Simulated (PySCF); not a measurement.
These are PBE0-D3(BJ)/def2-TZVPD (PySCF) values and carry that method's errors. Isolated molecules, 0 K electronic values unless said otherwise. 

Reference species (SMILES): `N#C[B-][SiH3]` (lower triplet) (charge -1, multiplicity 3).

```
Quantity                          Value
-----------------------------  --------
highest occupied spin orbital  -0.36 eV
```

Changed species: `[SiH3][B-][SiH3]` (lower triplet) (X = silyl, multiplicity 3; the reference has X = cyano, multiplicity 3).

### Question
What does the change do to the highest occupied spin orbital?

### Answer
the highest occupied spin orbital rises by 0.19 eV, to -0.17 eV.
